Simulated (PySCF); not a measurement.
Diagnose this run.

A core-ionisation job on C3H6B2O, SMILES `BOBC#CC`. Level of theory: delta-SCF UKS HF, pcX-2 on the ionised atom, pcseg-1 elsewhere, spin-free X2C in PySCF 2.14.0.

Driver input (Å, PBE0-D3(BJ)/def2-SVP geometry):

```
{"job": {"kind": "xps", "xc": "HF"}, "charge": 0, "multiplicity": 1}
B      3.1089     0.4698     0.5971
O      2.0957    -0.0471    -0.0946
B      1.0559    -0.5643    -0.7670
C     -0.3706    -0.3215    -0.2922
C     -1.5273    -0.1504     0.0571
C     -2.8998     0.0601     0.4733
H      3.5112     1.5742     0.3063
H      3.5940    -0.1856     1.4923
H      1.2935    -1.2226    -1.7539
H     -3.4872    -0.8670     0.3830
H     -3.3803     0.8221    -0.1608
H     -2.9557     0.4048     1.5174
```

Output:

```
ground state, core basis on atom 0 (B), 145 functions
  cycle   1  E = -241.31990285  |g| = 5.58e-01
  cycle   2  E = -241.39804377  |g| = 3.05e-01
  cycle   3  E = -241.41687378  |g| = 8.71e-02
  cycle   4  E = -241.41917873  |g| = 2.27e-02
  cycle   5  E = -241.41931452  |g| = 6.32e-03
  cycle   6  E = -241.41933066  |g| = 2.38e-03
  cycle   7  E = -241.41933423  |g| = 9.78e-04
  cycle   8  E = -241.41933555  |g| = 4.66e-04
  E(ground) = -241.41933555 Eh
hole in B 1s of atom 0
  cycle   1  E = -233.77799179  |g| = 1.14e+00
  cycle   2  E = -234.08338547  |g| = 4.26e-01
  cycle   3  E = -234.15295302  |g| = 1.41e-01
  cycle   4  E = -234.16075535  |g| = 4.61e-02
  cycle   5  E = -234.16190801  |g| = 1.58e-02
  cycle   6  E = -234.16237260  |g| = 1.18e-02
  cycle   7  E = -234.16274692  |g| = 9.53e-03
  cycle   8  E = -234.16313528  |g| = 7.64e-03
  cycle   9  E = -234.16357268  |g| = 6.26e-03
  cycle  10  E = -234.16402654  |g| = 4.38e-03
  cycle  11  E = -234.16425639  |g| = 2.66e-03
  cycle  12  E = -234.16427891  |g| = 1.22e-03
  cycle  13  E = -234.16428891  |g| = 5.04e-04
  cycle  14  E = -234.16429026  |g| = 3.97e-04
  E(ion) = -234.16429026 Eh   <S^2> = 0.9138   hole on atom = 1.000   binding energy = 197.420 eV
ground state, core basis on atom 1 (O), 145 functions
  cycle   1  E = -241.45642695  |g| = 3.66e-02
  cycle   2  E = -241.45655394  |g| = 7.89e-03
  cycle   3  E = -241.45656321  |g| = 5.14e-03
  cycle   4  E = -241.45656761  |g| = 4.96e-04
  E(ground) = -241.45656761 Eh
hole in O 1s of atom 1
  cycle   1  E = -220.86041936  |g| = 2.21e+00
  cycle   2  E = -221.40634389  |g| = 1.13e+00
  cycle   3  E = -221.67667100  |g| = 9.94e-02
  cycle   4  E = -221.67973238  |g| = 3.13e-02
  cycle   5  E = -221.68022053  |g| = 1.51e-02
  cycle   6  E = -221.68041480  |g| = 4.95e-03
  cycle   7  E = -221.68044235  |g| = 1.65e-03
  cycle   8  E = -221.68044601  |g| = 7.54e-04
  cycle   9  E = -221.68044762  |g| = 5.14e-04
  cycle  10  E = -221.68044877  |g| = 4.57e-04
  E(ion) = -221.68044877 Eh   <S^2> = 0.7663   hole on atom = 1.000   binding energy = 538.136 eV
ground state, core basis on atom 2 (B), 145 functions
  cycle   1  E = -241.41903878  |g| = 4.90e-02
  cycle   2  E = -241.41927325  |g| = 3.16e-02
  cycle   3  E = -241.41944331  |g| = 2.44e-03
  cycle   4  E = -241.41944503  |g| = 4.38e-04
  E(ground) = -241.41944503 Eh
hole in B 1s of atom 2
  cycle   1  E = -233.76323571  |g| = 1.15e+00
  cycle   2  E = -233.99132492  |g| = 5.91e-01
  cycle   3  E = -234.13833286  |g| = 1.95e-01
  cycle   4  E = -234.15655406  |g| = 4.84e-02
  cycle   5  E = -234.15798697  |g| = 1.64e-02
  cycle   6  E = -234.15841526  |g| = 9.93e-03
  cycle   7  E = -234.15867054  |g| = 6.33e-03
  cycle   8  E = -234.15882023  |g| = 4.20e-03
  cycle   9  E = -234.15890657  |g| = 2.88e-03
  cycle  10  E = -234.15895146  |g| = 1.62e-03
  cycle  11  E = -234.15896790  |g| = 7.44e-04
  cycle  12  E = -234.15897048  |g| = 4.21e-04
  E(ion) = -234.15897048 Eh   <S^2> = 0.8066   hole on atom = 1.000   binding energy = 197.568 eV
ground state, core basis on atom 3 (C), 145 functions
  cycle   1  E = -241.42746638  |g| = 3.05e-02
  cycle   2  E = -241.42757709  |g| = 6.12e-03
  cycle   3  E = -241.42758386  |g| = 4.09e-03
  cycle   4  E = -241.42758748  |g| = 5.55e-04
  cycle   5  E = -241.42758761  |g| = 2.64e-04
  E(ground) = -241.42758761 Eh
hole in C 1s of atom 3
  cycle   1  E = -230.21700114  |g| = 1.49e+00
  cycle   2  E = -230.46328553  |g| = 9.48e-01
  cycle   3  E = -230.76265391  |g| = 2.10e-01
  cycle   4  E = -230.78139358  |g| = 5.34e-02
  cycle   5  E = -230.78350143  |g| = 2.48e-02
  cycle   6  E = -230.78537207  |g| = 2.17e-02
  cycle   7  E = -230.78837958  |g| = 1.79e-02
  cycle   8  E = -230.79172309  |g| = 1.12e-02
  cycle   9  E = -230.79202596  |g| = 2.88e-03
  cycle  10  E = -230.79203072  |g| = 1.54e-03
  cycle  11  E = -230.79203653  |g| = 5.66e-04
  cycle  12  E = -230.79203698  |g| = 3.22e-04
  E(ion) = -230.79203698 Eh   <S^2> = 1.0999   hole on atom = 1.000   binding energy = 289.408 eV
ground state, core basis on atom 4 (C), 145 functions
  cycle   1  E = -241.42845082  |g| = 2.76e-02
  cycle   2  E = -241.42852143  |g| = 1.04e-02
  cycle   3  E = -241.42854127  |g| = 5.77e-03
  cycle   4  E = -241.42854912  |g| = 3.16e-04
  E(ground) = -241.42854912 Eh
hole in C 1s of atom 4
  cycle   1  E = -230.17546862  |g| = 1.49e+00
  cycle   2  E = -230.37467480  |g| = 1.02e+00
  cycle   3  E = -230.72141348  |g| = 2.29e-01
  cycle   4  E = -230.74433661  |g| = 5.88e-02
  cycle   5  E = -230.74705839  |g| = 2.93e-02
  cycle   6  E = -230.74934385  |g| = 2.74e-02
  cycle   7  E = -230.75212216  |g| = 2.60e-02
  cycle   8  E = -230.75797421  |g| = 2.17e-02
  cycle   9  E = -230.76064904  |g| = 2.46e-02
  cycle  10  E = -230.76156067  |g| = 1.18e-02
  cycle  11  E = -230.76231635  |g| = 9.41e-04
  cycle  12  E = -230.76231982  |g| = 3.52e-04
  E(ion) = -230.76231982 Eh   <S^2> = 1.3015   hole on atom = 1.000   binding energy = 290.243 eV
ground state, core basis on atom 5 (C), 145 functions
  cycle   1  E = -241.42243117  |g| = 2.41e-02
  cycle   2  E = -241.42248190  |g| = 4.89e-03
  cycle   3  E = -241.42248674  |g| = 3.15e-03
  cycle   4  E = -241.42248903  |g| = 5.62e-04
  cycle   5  E = -241.42248915  |g| = 2.43e-04
  E(ground) = -241.42248915 Eh
hole in C 1s of atom 5
  cycle   1  E = -230.15679028  |g| = 1.49e+00
  cycle   2  E = -230.51238226  |g| = 7.34e-01
  cycle   3  E = -230.69032681  |g| = 1.41e-01
  cycle   4  E = -230.69805122  |g| = 6.07e-02
  cycle   5  E = -230.69994565  |g| = 1.66e-02
  cycle   6  E = -230.70040003  |g| = 9.84e-03
  cycle   7  E = -230.70064897  |g| = 4.30e-03
  cycle   8  E = -230.70070876  |g| = 2.83e-03
  cycle   9  E = -230.70073987  |g| = 2.66e-03
  cycle  10  E = -230.70077248  |g| = 2.57e-03
  cycle  11  E = -230.70086414  |g| = 2.29e-03
  cycle  12  E = -230.70108818  |g| = 1.21e-03
  cycle  13  E = -230.70111866  |g| = 5.59e-04
  cycle  14  E = -230.70112216  |g| = 3.05e-04
  E(ion) = -230.70112216 Eh   <S^2> = 0.8409   hole on atom = 1.000   binding energy = 291.743 eV
```

The program numbers atoms from 0.

**Question.** Do all binding energies of this run deserve the same trust?

**Answer.** No. Every hole passed the driver's convergence checks (|g| < 5e-4, core orbital emptied to over 0.9), but ⟨S²⟩ is 1.302 for C1s on atom 4, 1.100 for C1s on atom 3 and 0.914 for B1s on atom 0, against 0.75 for a pure doublet, so the unrestricted ion state holds higher spin components.

**Question.** How can it be mended?

**Answer.** Recompute such holes with a restricted open-shell or spin-projected scheme and compare; until then these binding energies are doubtful.

Timing: the PySCF run behind this (12 atoms in its input) took 19 s on one thread of Arm Neoverse V2, with a peak memory of 0.54 GiB. The host was shared, so the time is rough.
